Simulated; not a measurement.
Input:

Input:
```yaml
crystal:
  periodic: [false, false, false]
  atoms:
    - {symbol: Sn, position_ang: [0.38816642, 0.33636741, -0.25175574]}
    - {symbol: O, position_ang: [-1.05484316, 1.30050212, -0.95099031]}
    - {symbol: Cl, position_ang: [-0.64526915, -1.60131693, 1.18798290]}
basis:
  gaussian:
    orbitals: def2-TZVP
hamiltonian:
  xc: {name: PBE0}
total_charge: -1
```

Question: Which total energy does the run end on?

Answer: -749.65689 Eh (PBE0/def2-TZVP). The basis has 118 functions.
